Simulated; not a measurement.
# Four-centre ligand exchange

Start structure (C3H11AlO, singlet), relaxed at PBE0-D4/def2-TZVP:

```csv
atom,x (Å),y (Å),z (Å)
Al1,-0.0354,-0.1567,-0.0931
C2,1.5401,-0.8234,0.9022
C3,-0.0819,-0.4349,-2.0393
C4,-1.7609,-0.0574,0.8711
H5,1.2443,1.9521,0.5604
O6,0.4265,1.8409,0.0628
H7,2.4916,-0.5478,0.4311
H8,1.5352,-1.9187,0.9425
H9,1.5753,-0.4830,1.9441
H10,-0.3196,-1.4767,-2.2834
H11,-0.8407,0.1826,-2.5315
H12,0.8790,-0.2135,-2.5156
H13,-2.4855,0.6069,0.3845
H14,-1.6612,0.2677,1.9136
H15,-2.2392,-1.0429,0.9066
H16,-0.2677,2.3049,0.5439
```

The step: C₃H₉Al ([CH3][Al]([CH3])[CH3]) + H₂O → C₂H₇AlO ([CH3][Al]([CH3])[OH]) + CH₄; bonds formed: C2–H5; dative contacts that become bonds: Al1–O6; bonds broken: Al1–C2, H5–O6. Computed with an electronic-structure code (basis: def2-TZVPP and def2-QZVPP); correlated methods freeze the cores. Extrapolation: Hartree–Fock as exp(−7.88 √X), correlation as X^−2.97. Energies below are by CCSD(T) at an estimated basis limit (MP2 extrapolated from triple and quadruple zeta, plus CCSD(T) − MP2 in triple zeta).

**Question.** What are the electronic barrier and the energy of the step, from the start structure to the end structure? (To be estimated.)

**Answer.** The calculation gives: Barrier 0.708 eV; step energy -0.899 eV (downhill); reverse barrier, their difference, 1.607 eV. Barrier and step energy count from the start structure, the reverse barrier from the end structure.

The saddle point: One imaginary mode of 1160i cm⁻¹.
| pair | start (Å) | saddle (Å) | end (Å) |
| --- | --- | --- | --- |
| Al1–O6 | 2.06 | 1.89 | 1.71 |
| C2–H5 | 2.81 | 1.49 | 1.09 |
| Al1–C2 | 1.98 | 2.13 | 3.11 |
| H5–O6 | 0.96 | 1.18 | 2.74 |

Zero-point energy (harmonic, PBE0-D4): ZPE is 3.566 eV at the start and 3.475 eV at the saddle, so the barrier goes from 0.708 to 0.617 eV.

No T1 diagnostic of these runs exceeds 0.011.

The step is the kind of ligand exchange by which a precursor binds to a hydroxyl group, or is hydrolysed, in atomic layer deposition of oxides.

Labels in which every atom is bracketed show which atoms are joined, not bond orders.

For scale, one of the runs: CCSD(T)/def2-TZVPP, 320 basis functions, launched by `dft run in.yaml --threads 8 --pin off --events-out ev --progress --plain --max-ram 19148MiB`. Time: 4.2 min of wall clock on 8 CPU threads of an Arm Neoverse V1; the host was shared. Peak host memory: 13 GiB.
